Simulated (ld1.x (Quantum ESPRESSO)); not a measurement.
**Scattering properties, RRKJ potential for uranium**

| Quantity | Value |
| --- | --- |
| Element | uranium (U) |
| Generator | ld1.x (Quantum ESPRESSO) 7.5 |
| Type | norm-conserving RRKJ (Kleinman–Bylander form) |
| Functional | PW91 |
| Relativity | fully relativistic |
| Frozen core | [Xe] 4f14 5d10 |
| Valence charge | 14 |
| Reference configuration | 5f3 6s2 6p6 6d1 7s1.75 7p0.25 |
| Partial waves | 6p (bound): rc 2.38 bohr; 6d (bound): rc 3.38 bohr; 5f (bound): rc 1.50 bohr; 6s (bound): rc 1.24 bohr |
| Local potential | the s channel |
| Core correction | a·sin(br)/r model core inside 1.45 bohr |
| rho0 | 0.01 |

Open shells are filled in proportion to 2j + 1 (rel_dist='average').

Occupied shells without a wave of their own: 7p, 7s. They enter only through the test configuration that unscreens the potential, and ld1.x also counts them in the model core charge.

The phase is arctan(r·u′/u) with u = r·R(r), unwrapped; energies in Ry, scanned from -6 to 5 Ry. A pole is an energy at which the radial function vanishes at the test radius. The pseudo phase is shifted by a multiple of π to meet the all-electron one at the reference energy, and phase errors are pseudo minus all-electron; the curves can meet again beyond the range given. Levels narrower than the energy grid can be missing from the lists of poles. n/a: not evaluated, since a narrow level or a reset projector energy made the automatic matching unsafe.

```csv
channel,radius (bohr),reference energy (Ry),"poles, all-electron","poles, pseudo",unbroken range about the reference energy with phases within 0.05 rad,phase error 1 Ry above the reference energy (rad)
s,3.66,-3.53,0.93,"0.75, 3.90",n/a,n/a
p1/2,3.66,-2.23,"-2.20, 1.70","-2.20, 1.68",the whole range,-0.000
p3/2,3.66,-1.57,"-1.50, 2.29","-1.50, 2.18",below 0.3,-0.002
d3/2,3.66,-0.22,"0.22, 3.95","0.22, 3.78",below 1.6,-0.002
d5/2,3.66,-0.18,"0.31, 4.11","0.31, 3.85",below 1.6,-0.003
f5/2,3.66,-0.30,"-0.26, 2.49","-0.26, 2.52",below 3.9,+0.005
f7/2,3.66,-0.24,"-0.19, 2.53","-0.19, 2.56",below 3.9,+0.005
```

An occupied level of the Bessel-basis test differs from the generator's by 0.80 Ry, so cutoffs and ghosts were not judged. ld1.x takes every shell without a wave as core, so the model core holds the 7p, 7s electrons as well and exchange and correlation see them twice. This cancels in the reference configuration, but the file is broken for other ones, and its errors say nothing about a proper core correction.

Phases in the s channel:

```json
{"E (Ry)": "-6.00", "all-electron": "1.452", "pseudo": "1.452"}
{"E (Ry)": "-5.74", "all-electron": "1.448", "pseudo": "1.448"}
{"E (Ry)": "-5.48", "all-electron": "1.445", "pseudo": "1.445"}
{"E (Ry)": "-5.22", "all-electron": "1.441", "pseudo": "1.441"}
{"E (Ry)": "-4.96", "all-electron": "1.437", "pseudo": "1.437"}
{"E (Ry)": "-4.70", "all-electron": "1.433", "pseudo": "1.433"}
{"E (Ry)": "-4.44", "all-electron": "1.427", "pseudo": "1.427"}
{"E (Ry)": "-4.18", "all-electron": "1.421", "pseudo": "1.421"}
{"E (Ry)": "-3.92", "all-electron": "1.413", "pseudo": "1.413"}
{"E (Ry)": "-3.66", "all-electron": "1.393", "pseudo": "1.393"}
{"E (Ry)": "-3.40", "all-electron": "-1.719", "pseudo": "-1.719"}
{"E (Ry)": "-3.14", "all-electron": "-1.739", "pseudo": "-1.739"}
{"E (Ry)": "-2.88", "all-electron": "-1.752", "pseudo": "-1.752"}
{"E (Ry)": "-2.62", "all-electron": "-1.765", "pseudo": "-1.765"}
{"E (Ry)": "-2.36", "all-electron": "-1.780", "pseudo": "-1.780"}
{"E (Ry)": "-2.10", "all-electron": "-1.799", "pseudo": "-1.800"}
{"E (Ry)": "-1.84", "all-electron": "-1.824", "pseudo": "-1.825"}
{"E (Ry)": "-1.58", "all-electron": "-1.858", "pseudo": "-1.859"}
{"E (Ry)": "-1.32", "all-electron": "-1.908", "pseudo": "-1.910"}
{"E (Ry)": "-1.06", "all-electron": "-1.990", "pseudo": "-1.996"}
{"E (Ry)": "-0.80", "all-electron": "-2.149", "pseudo": "-2.169"}
{"E (Ry)": "-0.54", "all-electron": "-2.561", "pseudo": "-2.645"}
{"E (Ry)": "-0.28", "all-electron": "-3.589", "pseudo": "-3.755"}
{"E (Ry)": "-0.02", "all-electron": "-4.264", "pseudo": "-4.342"}
{"E (Ry)": "0.24", "all-electron": "-4.501", "pseudo": "-4.547"}
{"E (Ry)": "0.50", "all-electron": "-4.612", "pseudo": "-4.649"}
{"E (Ry)": "0.76", "all-electron": "-4.679", "pseudo": "-4.715"}
{"E (Ry)": "1.02", "all-electron": "-4.728", "pseudo": "-4.767"}
{"E (Ry)": "1.28", "all-electron": "-4.768", "pseudo": "-4.816"}
{"E (Ry)": "1.54", "all-electron": "-4.805", "pseudo": "-4.872"}
{"E (Ry)": "1.80", "all-electron": "-4.845", "pseudo": "-4.951"}
{"E (Ry)": "2.06", "all-electron": "-4.892", "pseudo": "-5.101"}
{"E (Ry)": "2.32", "all-electron": "-4.957", "pseudo": "-5.550"}
{"E (Ry)": "2.58", "all-electron": "-5.060", "pseudo": "-6.917"}
{"E (Ry)": "2.84", "all-electron": "-5.270", "pseudo": "-7.499"}
{"E (Ry)": "3.10", "all-electron": "-5.835", "pseudo": "-7.672"}
{"E (Ry)": "3.36", "all-electron": "-6.877", "pseudo": "-7.755"}
{"E (Ry)": "3.62", "all-electron": "-7.373", "pseudo": "-7.809"}
{"E (Ry)": "3.88", "all-electron": "-7.561", "pseudo": "-7.850"}
{"E (Ry)": "4.14", "all-electron": "-7.654", "pseudo": "-7.889"}
{"E (Ry)": "4.40", "all-electron": "-7.711", "pseudo": "-7.930"}
{"E (Ry)": "4.66", "all-electron": "-7.749", "pseudo": "-7.985"}
{"E (Ry)": "4.92", "all-electron": "-7.778", "pseudo": "-8.076"}
```

Cost: the calculation behind this took 9.5 s (wall time) on one thread (processor not recorded).
